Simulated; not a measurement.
The numbers below are computed, except where a source is named.
Minus the highest occupied eigenvalue as an estimate of the ionisation energy, Pt40+ to Pt59+. The LB94 potential has the -1/r tail that LDA and GGA lack but no energy functional. Level of theory: scalar-relativistic Kohn-Sham, LB94 model potential, spin-polarised, spherical densities, finite nucleus; open shells are filled with parallel spins first (spin-orbit coupling, left out, can overturn this in heavy ions); Fermi nuclear charge, rms radius 5.427 fm (a radial shooting solver on a logarithmic mesh with Libxc functionals).

species	configuration	HOMO	-e(HOMO) (eV)	<r> (bohr)	IE, NIST (eV)	kind
Pt40+	[Kr] 4d2	4d up	1869.7	0.388	1883	theory
Pt41+	[Kr] 4d1	4d up	1929.1	0.385	1941	theory
Pt42+	[Kr]	4p	2210.6	0.386	2171	theory
Pt43+	[Ar] 3d10 4s2 4p5	4p down	2270.7	0.383	2228	theory
Pt44+	[Ar] 3d10 4s2 4p4	4p down	2331.4	0.381	2291	theory
Pt45+	[Ar] 3d10 4s2 4p3	4p up	2397.8	0.379	2350	theory
Pt46+	[Ar] 3d10 4s2 4p2	4p up	2459.3	0.377	2536	theory
Pt47+	[Ar] 3d10 4s2 4p1	4p up	2521.3	0.375	2603	theory
Pt48+	[Ar] 3d10 4s2	4s	2788.9	0.363	2762	theory
Pt49+	[Ar] 3d10 4s1	4s up	2855.2	0.361	2828	semi-emp.
Pt50+	[Ar] 3d10	3d	4725.8	0.165	4715	exp.
Pt51+	[Ar] 3d9	3d down	4862.4	0.164	4839	theory
Pt52+	[Ar] 3d8	3d down	5000.1	0.163	4980	theory
Pt53+	[Ar] 3d7	3d down	5139.0	0.161	5128	theory
Pt54+	[Ar] 3d6	3d down	5278.9	0.160	5270	theory
Pt55+	[Ar] 3d5	3d up	5449.6	0.159	5410	theory
Pt56+	[Ar] 3d4	3d up	5594.2	0.158	5654	theory
Pt57+	[Ar] 3d3	3d up	5740.0	0.157	5800	theory
Pt58+	[Ar] 3d2	3d up	5886.9	0.156	5959	theory
Pt59+	[Ar] 3d1	3d up	6034.7	0.155	6106	theory

Reference values: NIST Atomic Spectra Database (exp. = measured, semi-emp. = semi-empirical, theory = theoretical value adopted there). Open shells are spherical and high-spin; term and fine-structure splittings are not resolved. Spin-orbit splitting is averaged out at the scalar-relativistic level.

Cost: 20 timed runs behind this took 0.16 to 0.22 s of wall time each (median 0.18 s), on one thread (processor not recorded).
